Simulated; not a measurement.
Reaction (ligand exchange at a Ge–C bond): `[F][GeH2][C]1=CC1` + `[CH3][Zn][TeH]` → `[CH3][Zn][Te][GeH2][F]` + `C1=CC1`

Computed with an electronic-structure code on PBE0-D4/def2-TZVP structures; ΔE is electronic, products minus reactants. CBS: MP2 limit from def2 TZ/QZ plus the TZ coupled-cluster correction, frozen cores. This one scheme is used for every species. DFT in def2-TZVPP. B3LYP here is the variant with VWN-RPA as its local correlation; programs differ in this. def2 core potentials past Kr. For Ge, Te outer-core shells are correlated without core-valence functions, which leaves a few kJ/mol of doubt a bond. Scalar relativity is left out up to krypton. Each species was taken in one conformer, which may not be the lowest.

CCSD(T)/CBS gives -0.78 eV.

Another level gave -0.81 eV. Which?
A. RPA@PBE/def2-TZVPP
B. B3LYP-D4/def2-TZVPP
C. r2SCAN0/def2-TZVPP
D. CCSD(T)/def2-TZVPP

C. r2SCAN0 -0.81, B3LYP-D4 -0.76, CCSD(T)/def2-TZVPP -0.69, RPA@PBE/def2-TZVPP -0.65 eV.

Largest T1 diagnostic among the species: 0.013.

The D4 term adds −0.05 eV with B3LYP and −0.03 eV with PBE0; it sums over pairs of atoms, weighted by their polarisabilities, and B3LYP, whose exchange is more repulsive, gets the larger term. At CCSD(T), def2-SVP lies −0.05 eV from the extrapolated value and def2-TZVPP +0.09 eV. From BLYP to BHLYP (50 % exact exchange), in def2-TZVPP and without D4, ΔE moves by −0.06 eV.

CCSD(T)/CBS has its own doubt, a few kJ/mol and more with outer-core shells, so smaller differences from it don't rank the levels.

Wall times of runs on species here (7 to 10 atoms): PBE0-D4/def2-TZVPP single point (4 runs), 0.3 to 4.8 s each on 2 to 4 threads, plus one NVIDIA H100 GPU for one of the runs; CCSD(T)/def2-TZVPP single point (2 runs), 1.8 s to 3.5 min each on 4 threads. They ran on various AMD EPYC, Arm Neoverse and Intel Xeon processors. The hosts and some GPUs were shared, and the program was a development build.
